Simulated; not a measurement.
Program: an electronic-structure code.

The input (input.yaml):

```yaml
crystal:
  periodic: [false, false, false]
  atoms:
    - { symbol: Al, position_ang: [-0.1201, 0.0528, 0.0306] }
    - { symbol: O, position_ang: [2.0537, -0.0099, -0.0388] }
    - { symbol: C, position_ang: [-0.7713, -1.647, 0.8276] }
    - { symbol: C, position_ang: [-0.8506, 1.3288, -1.3045] }
    - { symbol: H, position_ang: [1.5382, 0.6711, 0.9174] }
    - { symbol: H, position_ang: [0.8307, 1.1045, 1.4458] }
    - { symbol: H, position_ang: [2.9438, -0.318, -0.1694] }
    - { symbol: H, position_ang: [-0.2686, -2.5194, 0.3963] }
    - { symbol: H, position_ang: [-0.5439, -1.6661, 1.8999] }
    - { symbol: H, position_ang: [-1.8453, -1.8225, 0.7287] }
    - { symbol: H, position_ang: [-0.5923, 2.3555, -1.0196] }
    - { symbol: H, position_ang: [-0.4354, 1.1778, -2.3062] }
    - { symbol: H, position_ang: [-1.9386, 1.2926, -1.4076] }
magnetization:
  spin_polarized: true
basis:
  gaussian: { orbitals: STO-3G }
hamiltonian:
  xc: r2scanh
  dispersion: d4
md:
  timestep: 0.5
  n_steps: 25
  ensemble: nvt_langevin
  initial_velocities: maxwell_boltzmann
  seed: 222741
```

Run as:

```bash
$ dft run input.yaml --threads 1 --pin off --max-ram 2048MiB --backend cpu --events-out ev --progress --plain --runs-dir out
```

Q: What does the program answer?

A: The input was rejected before any iteration.

```
Error: invalid value for `md.temperature`: is required — the nvt_* ensembles, npt_langevin and the maxwell_boltzmann velocity draw need a target temperature in K
```

The r2SCANh-D4/STO-3G dynamics run behind this (13 atoms in its input) lasted 0.04 s of wall time on one thread of Arm Neoverse N1. The host was shared with other jobs. The program was a development build.
